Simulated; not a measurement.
Np XXVII, configuration [Kr] 4d10 4f14 5s2 5p5.

Calculated with a radial shooting solver on a logarithmic mesh with Libxc functionals: scalar-relativistic Kohn-Sham, BLYP, spin-polarised, spherical densities, finite nucleus; open shells are filled with parallel spins first (spin-orbit coupling, left out, can overturn this in heavy ions); Fermi nuclear charge, rms radius 5.7436 fm.

Energy parts (eV):
| part | energy |
|---|---|
| total | -775007.30 |
| kinetic | 915597.90 |
| electron-nucleus | -1919455.72 |
| Hartree | 241260.70 |
| exchange-correlation | -12410.18 |

Orbitals (lengths in bohr, moments of r in powers of bohr; <r^-3> diverges for s and p1/2):
orbital	occ.	eigenvalue (eV)	<r>	<r^-3>	<1/r>	<r^4>
1s up	1	-119715.9	0.01344	-	125.0	1.850e-07
1s down	1	-119715.6	0.01344	-	125.0	1.850e-07
2s up	1	-23030.76	0.05639	-	29.48	0.00002518
2s down	1	-23030.58	0.05639	-	29.48	0.00002518
2p up	3	-19193.59	0.05267	49760	24.49	0.00002313
2p down	3	-19193.33	0.05267	49760	24.49	0.00002313
3s up	1	-6328.627	0.1454	-	10.87	0.0008845
3s down	1	-6328.418	0.1454	-	10.87	0.0008845
3p up	3	-5265.016	0.1498	12150	9.470	0.001061
3p down	3	-5264.786	0.1498	12150	9.470	0.001061
3d up	5	-4356.462	0.1362	1339	8.778	0.0008178
3d down	5	-4356.238	0.1362	1339	8.778	0.0008178
4s up	1	-2098.712	0.3132	-	4.771	0.01743
4s down	1	-2098.345	0.3132	-	4.771	0.01742
4p up	3	-1748.771	0.3369	3259	4.197	0.02400
4p down	3	-1748.382	0.3368	3260	4.198	0.02397
4d up	5	-1402.041	0.3476	330.6	3.805	0.02926
4d down	5	-1401.603	0.3475	330.7	3.806	0.02920
4f up	7	-1037.888	0.3387	75.49	3.484	0.03044
4f down	7	-1037.419	0.3385	75.56	3.485	0.03032
5s up	1	-923.6530	0.6162	-	2.301	0.2428
5s down	1	-921.5953	0.6158	-	2.304	0.2425
5p up	3	-801.2621	0.6718	968.3	2.054	0.3465
5p down	2	-799.0476	0.6717	969.7	2.055	0.3466

The highest occupied level is 5p down at -799.05 eV. Summed over all electrons, <r^2> = 8.056 bohr^2, which gives a Langevin (diamagnetic) susceptibility term of -6.38 x 10^-6 cm^3/mol.

Timing: the run behind this needed 0.27 s of wall time on one thread (processor not recorded).
